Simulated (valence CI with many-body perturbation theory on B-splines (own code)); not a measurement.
**Th LXX: one-electron terms**

Calculated by configuration interaction combined with many-body perturbation theory (CI+MBPT): three valence electrons over a frozen Dirac-Fock core [Ar], radial functions for each j: 9 s, 9 p, 10 d, 8 f, 5 g, 3 h, 1 i, with the one-electron correlation potential Σ1 (screened to all orders), the two-electron term Σ2, the three-electron term Σ3, Breit, model QED; selected single and double excitations, second order for the rest (own B-spline code, finite nucleus).

No measured spectrum was set against this ion. As an estimate, large intervals hold to a few tenths of a per cent, small ones and those within an open d or f shell to about a per cent. The list stops below the first excitations out of the core. Only levels of the ground parity were solved; by the run's estimate the other parity begins above the list, which can be wrong where configurations are misplaced.

These are the spectroscopic orbitals of the CI (the correlating ones are not listed), shaped by the core and the other valence electrons. h is the expectation value of the core's Dirac-Fock operator, without the valence repulsion; Σ1 is computed up to l = 3 at one energy for each symmetry, that of its lowest orbital but kept below the first core excitation, so for empty shells it is not the orbital's own correlation shift; Breit and QED include the response of the core.

| Orbital | h (hartree) | Σ1 (cm⁻¹) | Breit (cm⁻¹) | QED (cm⁻¹) | ⟨r⟩ (bohr) |
| --- | --- | --- | --- | --- | --- |
| 4s1/2 | -197.2 | -9413 | 37306 | 29684 | 0.2784 |
| 5s1/2 | -121.21 | -3604 | 17720 | 14513 | 0.4528 |
| 6s1/2 | -81.989 | -1809 | 9632 | 8102 | 0.6705 |
| 4p1/2 | -192.84 | -12003 | 59660 | 3548 | 0.2714 |
| 5p1/2 | -119.05 | -4337 | 28916 | 1770 | 0.4478 |
| 6p1/2 | -80.768 | -2145 | 15760 | 999 | 0.6675 |
| 4p3/2 | -179.99 | -10490 | 30909 | 5216 | 0.2924 |
| 5p3/2 | -112.75 | -4048 | 15338 | 2631 | 0.4739 |
| 6p3/2 | -77.219 | -2047 | 9730 | 1497 | 0.6990 |
| 3d3/2 | -320.76 | -23249 | 69113 | -3912 | 0.1287 |
| 4d3/2 | -174.33 | -12133 | 27077 | -1054 | 0.2728 |
| 5d3/2 | -110.01 | -4690 | 13268 | -454 | 0.4582 |
| 3d5/2 | -313.55 | -19672 | 37620 | -142 | 0.1332 |
| 4d5/2 | -171.51 | -11034 | 14675 | 327 | 0.2783 |
| 5d5/2 | -108.59 | -4175 | 7139 | 227 | 0.4650 |
| 4f5/2 | -166.61 | -31034 | 5140 | -1063 | 0.2439 |
| 5f5/2 | -106.32 | -11733 | 2231 | -496 | 0.4335 |
| 4f7/2 | -165.52 | -22095 | 1062 | -389 | 0.2465 |
| 5f7/2 | -105.74 | -8457 | 633 | -153 | 0.4366 |
| 5g7/2 | -104.41 |  | 518 | -174 | 0.3870 |
| 5g9/2 | -104.12 |  | -5.8 | 2.6 | 0.3888 |

Among the shells of the start configuration 3d3, Σ1 is largest in size for 3d3/2, where it is 0.033 % of h.

Lowest root of each symmetry, sizes in configuration state functions:

```csv
J,Parity,Roots,Reference,Variational,Second order,Change by selected CI (cm⁻¹),Change by second order (cm⁻¹)
1/2,even,2,43,3405,811,-7256,-1
3/2,even,3,71,5790,1772,-7534,-1
5/2,even,3,79,6947,2490,-5429,-1
7/2,even,2,66,7057,2618,-6542,-2
9/2,even,2,49,6632,2027,-6326,-1
```

Timing: the run behind this took 37 s of wall time on one thread of AMD EPYC 7B13 (Zen 3). The host was shared with other jobs.
